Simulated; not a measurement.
Reactions of CH5AsOTe (`C[Te][AsH]O`).

Calculated with an electronic-structure code (gas phase, PBE0-D4/def2-TZVP geometries, no zero-point term in ΔE). CBS: MP2 limit from def2 TZ/QZ plus the TZ coupled-cluster correction, frozen cores. This one scheme is used for every species. Double bonds are as drawn, so ΔE can hold a change between cis and trans. Functionals use def2-TZVPP. Elements past krypton have def2 core potentials. For As, Te outer-core shells are correlated without core-valence functions, which leaves a few kJ/mol of doubt a bond. Scalar relativity is left out up to krypton. One conformer a species, not always the lowest.

```csv
reaction,r2SCAN-D4 (eV),CCSD/CBS(def2) (eV),CCSD(T)/CBS(def2) (eV)
`C[Te][AsH]O` + `N[SiH](N)F` → `C[Te][SiH](N)F` + `N[AsH]O`,0.94,0.92,0.92
`C[Te][AsH]O` + `BO` → `B[Te]C` + `O[AsH]O`,1.21,1.22,1.19
`C[Te][AsH]O` + `CB[SiH2]C` → `C[SiH2][AsH]O` + `CB[Te]C`,-0.60,-0.63,-0.65
`C[Te][AsH]O` + `[CH3][ZnH]` → `[CH3][Zn][Te]C` + `O[AsH2]`,-0.41,-0.58,-0.53
`C[Te][AsH]O` + `BC` → `CB[Te]C` + `O[AsH2]`,-0.12,-0.13,-0.15
`C[Te][AsH]O` + BH₃ → `B[Te]C` + `O[AsH2]`,-0.23,-0.20,-0.21
`C[Te][AsH]O` + `O[SiH3]` → `C[Te][SiH2]O` + `O[AsH2]`,0.14,0.09,0.11
`C[Te][AsH]O` + `N/C=C\F` → `N[AsH]O` + `C[Te]/C=C/F`,0.59,0.43,0.43
`C[Te][AsH]O` + `FB[SiH3]` → `O[AsH][SiH3]` + `C[Te]BF`,-0.41,-0.40,-0.40
`C[Te][AsH]O` + `CBNC` → `CB[Te]C` + `CN[AsH]O`,1.39,1.33,1.31
```

Largest T1 diagnostic: 0.015, for `B[Te]C`.

Wall-clock times of runs on species here (4 to 13 atoms): PBE0-D4/def2-TZVPP single point (24 runs), 0.45 to 6 s each on 2 to 4 threads; CCSD(T)/def2-TZVPP single point (22 runs), 0.85 s to 5 min each on 2 to 4 threads, plus one NVIDIA H100 GPU for one of the runs. They ran on various AMD EPYC, Arm Neoverse and Intel Xeon processors (where recorded). Some hosts and some GPUs were shared, and the program was a development build.
